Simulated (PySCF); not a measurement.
Can point charges reproduce the dipole moment of W(C(OH)H)(CO)5, `[O+]#[C-]->[W](<-[C-]#[O+])(<-[C-]#[O+])(<-[C-]#[O+])(<-[C-]#[O+])<-[CH-]=[OH+]`?

Coordinates (PBE0-D3(BJ)/def2-SVP, Å) and charges (e) from the PBE0/pcSseg-1 (def2-TZVP on W) density (PySCF):

```csv
atom,x,y,z,Mulliken,ESP-fitted
W1,-0.047,-0.048,-0.427,-0.2989,-1.6093
C2,-0.029,-0.070,1.677,-0.0044,+0.3168
O3,0.649,0.735,2.466,-0.2831,-0.4348
H4,-0.613,-0.802,2.276,+0.1303,+0.0488
H5,0.507,0.537,3.403,+0.2483,+0.4129
C6,-0.080,-0.069,-2.515,+0.2526,+0.4663
O7,-0.093,-0.080,-3.659,-0.2198,-0.2498
C8,2.024,-0.009,-0.447,+0.2698,+0.5496
O9,3.167,0.024,-0.447,-0.2195,-0.2678
C10,-2.114,-0.054,-0.389,+0.2639,+0.5305
O11,-3.259,-0.061,-0.357,-0.2246,-0.2758
C12,0.006,2.022,-0.401,+0.2701,+0.5395
O13,0.047,3.164,-0.371,-0.2212,-0.2661
C14,-0.085,-2.111,-0.397,+0.2644,+0.5126
O15,-0.114,-3.255,-0.368,-0.2278,-0.2733
```

Form Σ q r in debye for every column and set it beside the full dipole.

The full density gives (-0.16, -0.30, 4.56) D, 4.58 D in size; dipole vectors point from the negative to the positive end.

| scheme | μx | μy | μz | size (D) | share of the full size (%) | angle to the full dipole (°) |
| --- | --- | --- | --- | --- | --- | --- |
| Mulliken | -0.50 | -0.69 | 3.08 | 3.19 | 70 | 11 |
| ESP-fitted | -0.15 | -0.30 | 4.57 | 4.58 | 100 | 0 |

Which set comes closest?

Length of the difference vector: ESP-fitted 0.01 D, Mulliken 1.57 D. Closest: ESP-fitted. The schemes that divide the density aren't constrained to reproduce the dipole.

With the origin at the mean of the coordinates, (-0.002, -0.005, 0.003) Å, which are the largest single terms, by size, of the ESP-fitted dipole along the direction of the full one?

H5 +6.62, C6 -5.61, O3 -4.98, O7 +4.37, W1 +3.28 D; all 15 atoms together +4.58 D. The single terms depend on the origin, their sum doesn't.

Give the size of the full dipole in other units.

4.58 D = 1.800 au = 0.953 e·Å = 15.26 × 10⁻³⁰ C·m.

Geometry: PBE0-D3(BJ)/def2-SVP; no solvent, vibrations or thermal averaging. Atoms past krypton carry effective core potentials; spin–orbit coupling is left out.

Cost: the PBE0/pcSseg-1 W:def2-TZVP NMR shielding run behind this (15 atoms in its input) needed 4 min (wall time) on one thread of Intel Xeon at 2.5 GHz, with a peak memory of 1.5 GiB. The host was shared with other jobs, which can slow a run.
